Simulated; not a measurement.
Compare A (`F/C=C/C(F)(F)F`) with its isomer B (`F[C@H]1[C@H](F)C1(F)F`).

Gas-phase electronic energies from the program, PBE0-D4/def2-TZVP geometries. CCSD(T)/CBS is the MP2 limit (def2-TZVPP, def2-QZVPP) plus CCSD(T) − MP2 in def2-TZVPP, frozen cores. Functionals use def2-TZVPP. B3LYP here is the variant with VWN-RPA as its local correlation; programs differ in this.

A:

Z-matrix (Å, degrees):
```
C
F 1 1.341
F 1 1.339 2 107.3
C 1 1.485 2 111.3 3 -123.7
F 1 1.341 2 106.6 3 114.8
C 4 1.319 1 121.6 2 120.5
H 4 1.082 1 116.6 2 -59.4
F 6 1.326 4 121.5 1 180.0
H 6 1.083 4 125.3 1 0.0
```

B:

Z-matrix (Å, degrees):
```
C
C 1 1.508
F 1 1.348 2 119.1
C 1 1.492 2 59.6 3 -111.0
H 1 1.087 2 116.5 3 143.8
F 2 1.348 1 119.1 3 -137.9
H 2 1.087 1 116.5 3 5.8
F 4 1.332 1 120.3 2 107.1
F 4 1.332 1 117.9 2 -111.0
```

Task: Which is lower in electronic energy at CCSD(T)/CBS, and by how much? (An estimate is asked.)

Result: The calculation gave: A, by 37.1 kcal/mol.

Task: Give E(B) − E(A) in kcal/mol with B3LYP, CCSD(T)/def2-SVP, B3LYP-D4, CCSD(T)/def2-TZVPP, MP2/def2-TZVPP, HF/def2-TZVPP, CCSD/def2-TZVPP. (An estimate is asked.)

Result: Computed: B3LYP 36.5, CCSD(T)/def2-SVP 37.6, B3LYP-D4 36.5, CCSD(T)/def2-TZVPP 37.3, MP2/def2-TZVPP 36.9, HF/def2-TZVPP 39.4, CCSD/def2-TZVPP 36.8. None reverses the order clearly.

Task: Does the order hold for the free energy at 298.15 K (harmonic terms from PBE0-D4)? (Best estimate.)

Result: Computed: Yes: G(B) − G(A) = +38.0 kcal/mol.

Largest T1 diagnostic: 0.012.

In def2-TZVPP, CCSD(T) changes the Hartree–Fock value by −2.1 kcal/mol (the triples alone add +0.5 kcal/mol) and MP2 changes it by −2.5 kcal/mol. From r2SCAN to r2SCAN0 (25 % exact exchange), in def2-TZVPP and without D4, E(B) − E(A) moves by −0.9 kcal/mol.

Wall times of runs on species here (9 atoms): PBE0-D4/def2-TZVPP single point (2 runs), 2.8 to 5.5 s each on 2 to 4 threads; CCSD(T)/def2-TZVPP single point (2 runs), 4.6 s to 5.3 min each on 2 to 4 threads, plus one NVIDIA H100 GPU for one of the runs. The processor was Arm Neoverse V1 (where recorded). Some hosts and some GPUs were shared with other jobs. The program was a development build.
